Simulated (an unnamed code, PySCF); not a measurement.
Pair of molecules: CHN (SMILES C#N) (first 3 atoms) with GeH4 (SMILES [GeH4]); geometry from B3LYP-D3(BJ)/def2-TZVP, rigid monomers moved along the line of their centres of mass till H3···H8 is 4.03 Å.
(charge 0, multiplicity 1):
```xyz
8

C     -0.1556    -0.0408     0.5189
N     -0.3097     0.4319    -0.5140
H     -0.0117    -0.4775     1.4829
Ge     0.2525    -0.0651     6.5218
H     -0.3988     1.1697     5.8832
H     -0.6627    -0.6427     7.6080
H      1.6174     0.3064     7.1137
H      0.4590    -1.1318     5.4279
```

Interaction energies are E(AB) − E(A) − E(B) at the monomers' geometry in the complex; basis-set methods are counterpoise corrected.

Cores are frozen in the correlated methods. Filled d and f shells under p-block atoms count as core. CBS: X⁻³ extrapolation of the correlation energy, Hartree–Fock from the larger set.

Programs: unnamed code (Gaussian basis) for Hartree–Fock, density functionals and correlated methods; PySCF for the dispersion terms. Each number belongs to the level named beside it.

PBE/def2-TZVPPD gives -0.4 kJ/mol for the interaction energy.

Task: How do the other levels lie against it? Give each less PBE: PBE-D3(BJ)/def2-TZVPPD, r2SCAN/def2-TZVPPD, B3LYP/def2-TZVPPD, wB97M-V/def2-TZVPPD, MP2/CBS(aug-cc-pVDZ, aug-cc-pVTZ), MP2/CBS(aug-cc-pVDZ, aug-cc-pVTZ) + ΔCCSD(T)/aug-cc-pVDZ.

Result: PBE-D3(BJ)/def2-TZVPPD -0.4; r2SCAN/def2-TZVPPD 0.1; B3LYP/def2-TZVPPD 0.2; wB97M-V/def2-TZVPPD -0.2; MP2/CBS(aug-cc-pVDZ, aug-cc-pVTZ) -0.2; MP2/CBS(aug-cc-pVDZ, aug-cc-pVTZ) + ΔCCSD(T)/aug-cc-pVDZ -0.2 kJ/mol. 2 of 6 lie above PBE; the widest gap is to PBE-D3(BJ)/def2-TZVPPD.

The unnamed code is an electronic-structure program.
